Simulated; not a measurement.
Results of a calculation; reference values are marked as such.
All-electron atom: the mendelevium ion Md25+ in [Xe] 4f14 5d8 (the NIST ground configuration). Level of theory: Dirac Kohn-Sham, relativistic LDA (MacDonald-Vosko exchange, VWN5 correlation), spin-unpolarised, spherical densities, finite nucleus; open shells fill j = l - 1/2 first; Fermi nuclear charge, rms radius 5.89 fm (estimated from 0.836 A^(1/3) + 0.57 fm) (a radial shooting solver on a logarithmic mesh with Libxc functionals).

Normalised radial functions P(r) = r R(r) (large component), r in bohr:

r,4f7/2
0.001097,0.0000
0.001429,0.0000
0.001875,0.0000
0.002442,0.0000
0.003179,0.0000
0.00414,0.0000
0.00539,0.0001
0.007019,0.0002
0.00914,0.0004
0.0119,0.0011
0.0155,0.0028
0.02034,0.0073
0.02649,0.0179
0.03449,0.0424
0.04491,0.0954
0.05848,0.2019
0.07614,0.3963
0.09915,0.7095
0.1291,1.1358
0.1681,1.5893
0.2207,1.8994
0.2873,1.8654
0.3741,1.4708
0.4872,0.8918
0.6344,0.3914
0.826,0.1143
1.076,0.0197
1.401,0.0017
1.824,0.0001

4f7/2: eigenvalue -1210.9 eV, 0 radial nodes, <r> = 0.299 bohr, 90 % of the charge inside 0.456 bohr.

Run time: the run behind this took 0.14 s of wall time on one thread (processor not recorded).
